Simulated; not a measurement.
Q: All-electron calculation, scalar-relativistic Kohn-Sham, LDA (Slater exchange, Perdew-Wang correlation), spin-polarised, spherical densities, finite nucleus; open shells are filled with parallel spins first (spin-orbit coupling, left out, can overturn this in heavy ions); Fermi nuclear charge, rms radius of each element as measured or else 0.836 A^(1/3) + 0.57 fm. Program: a radial shooting solver on a logarithmic mesh with Libxc functionals. Response by self-consistent Sternheimer equations with the Hartree and adiabatic LDA kernel, the relativistic mass of each level held fixed and spin-orbit coupling left out. For heavy and open-shell atoms this level of theory can miss by tens of per cent. Estimate the static dipole polarisabilities of At ([Hg] 6p5) and C ([He] 2s2 2p2) and the C6 coefficients of the three pairs.

A: alpha = 41.44 and 13.38 bohr^3; C6 = 513.6 (At-At), 166.6 (At-C), 54.13 (C-C) hartree bohr^6.

Of two timed runs behind this, the shorter took 0.22 s of wall time and the longer 2.1 s, on one thread (processor not recorded).
